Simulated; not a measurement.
An input meant for trans-[CrCl2(acac)2]2- (C10H14Cl2CrO4²⁻) (charge -2, quintet; atoms displaced at random, 0.08 Å in each coordinate).

```yaml
crystal:
  periodic: [false, false, false]
  atoms:
    - {symbol: Cr, position_ang: [-0.003912, -0.009181, 0.047903]}
    - {symbol: Cl, position_ang: [0.060504, -0.062151, 2.378521]}
    - {symbol: Cl, position_ang: [0.145643, -0.086079, -2.412753]}
    - {symbol: O, position_ang: [2.010988, 0.003939, -0.114464]}
    - {symbol: C, position_ang: [2.736655, 1.077103, -0.184114]}
    - {symbol: C, position_ang: [4.171753, 0.579938, 0.023639]}
    - {symbol: C, position_ang: [2.344492, 2.243243, 0.014151]}
    - {symbol: C, position_ang: [1.026918, 2.620600, -0.088076]}
    - {symbol: C, position_ang: [0.833751, 4.281167, 0.056520]}
    - {symbol: O, position_ang: [-0.020424, 1.991194, 0.057865]}
    - {symbol: H, position_ang: [4.920910, 1.543157, 0.137824]}
    - {symbol: H, position_ang: [4.358529, -0.006536, 0.661039]}
    - {symbol: H, position_ang: [4.594631, 0.068105, -0.844857]}
    - {symbol: H, position_ang: [3.273117, 2.851992, -0.023506]}
    - {symbol: H, position_ang: [1.532380, 5.020739, 0.057051]}
    - {symbol: H, position_ang: [-0.029476, 4.442931, 0.921885]}
    - {symbol: H, position_ang: [0.141849, 4.609576, -0.850014]}
    - {symbol: O, position_ang: [-2.068121, 0.158082, -0.059413]}
    - {symbol: C, position_ang: [-2.789251, -1.001948, 0.036784]}
    - {symbol: C, position_ang: [-4.081972, -0.663259, 0.085476]}
    - {symbol: C, position_ang: [-2.427339, -2.271101, -0.039508]}
    - {symbol: C, position_ang: [-0.989434, -2.860414, 0.104304]}
    - {symbol: C, position_ang: [-0.784512, -4.214517, 0.074918]}
    - {symbol: O, position_ang: [-0.064310, -2.000613, -0.106708]}
    - {symbol: H, position_ang: [-4.889366, -1.495849, 0.115025]}
    - {symbol: H, position_ang: [-4.444389, 0.052745, 0.888237]}
    - {symbol: H, position_ang: [-4.521547, -0.000889, -0.813432]}
    - {symbol: H, position_ang: [-3.073418, -3.087368, 0.140529]}
    - {symbol: H, position_ang: [-1.580914, -4.736050, 0.062441]}
    - {symbol: H, position_ang: [-0.024950, -4.447446, 0.904987]}
    - {symbol: H, position_ang: [-0.201996, -4.381839, -0.888715]}
basis:
  gaussian: {orbitals: aug-cc-pVDZ, fitting: {mean_field: def2-universal-jkfit}}
total_charge: -2
magnetization: {spin_polarized: true, initial_magnetization: 4}
hamiltonian: {xc: {name: HF}}
correlation: {active_space: {window: {electrons: 2, orbitals: 1}}}
scf: {omitted_lower_state_checks: [starts]}
output: {forces: true}
```

```sh
$ dft run in.yaml --threads 2 --pin off --events-out ev --progress --plain --max-ram 22528MiB --backend cuda --devices 0, --max-vram 18GiB
```

Predict how the program answers.

The input was rejected before any iteration.
```
Error: invalid value for `correlation.active_space`: it starts from restricted Hartree–Fock orbitals; set hamiltonian.xc: hf without magnetization.spin_polarized
```

Time and hardware: the run behind this (31 atoms in its input) lasted 0.05 s of wall time on one NVIDIA H100 GPU, with 2 threads of AMD EPYC 7R13. The host and GPU were shared with other jobs. The program was a development build.
